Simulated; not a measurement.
A geometry relaxed with B3LYP-D3(BJ)/def2-TZVP, charge 0, multiplicity 1:

```xyz
14

Si    -0.5835     1.8927    -0.9936
Si     0.2330    -0.2623    -0.5684
Si    -1.4939    -1.6169     0.2526
Si     1.9715    -0.1566     0.9994
H      0.4925     2.7712    -1.5141
H     -1.6871     1.8527    -1.9839
H     -1.1014     2.4765     0.2679
H      0.7522    -0.8467    -1.8349
H     -1.0017    -2.9883     0.5309
H     -2.0125    -1.0356     1.5150
H     -2.6086    -1.6993    -0.7227
H      1.4555     0.4257     2.2624
H      3.0783     0.6971     0.5029
H      2.5057    -1.5102     1.2867
```

Problem. Write the SMILES and the bond lengths and angles.

Solution. `[SiH3][SiH]([SiH3])[SiH3]`
Bond lengths (Å): Si1–Si2 2.343, Si1–H5 1.483, Si1–H6 1.483, Si1–H7 1.483, Si2–Si3 2.343, Si2–Si4 2.343, Si2–H8 1.488, Si3–H9 1.483, Si3–H10 1.483, Si3–H11 1.483, Si4–H12 1.483, Si4–H13 1.483, Si4–H14 1.483. Bond angles (°): Si2–Si1–H5 110.8, Si2–Si1–H6 110.8, Si2–Si1–H7 109.2, H5–Si1–H6 108.7, H5–Si1–H7 108.6, H6–Si1–H7 108.6, Si1–Si2–Si3 109.8, Si1–Si2–Si4 109.8, Si1–Si2–H8 109.2, Si3–Si2–Si4 109.8, Si3–Si2–H8 109.2, Si4–Si2–H8 109.2, Si2–Si3–H9 110.8, Si2–Si3–H10 109.2, Si2–Si3–H11 110.8, H9–Si3–H10 108.6, H9–Si3–H11 108.7, H10–Si3–H11 108.6, Si2–Si4–H12 109.2, Si2–Si4–H13 110.8, Si2–Si4–H14 110.8, H12–Si4–H13 108.6, H12–Si4–H14 108.6, H13–Si4–H14 108.7.
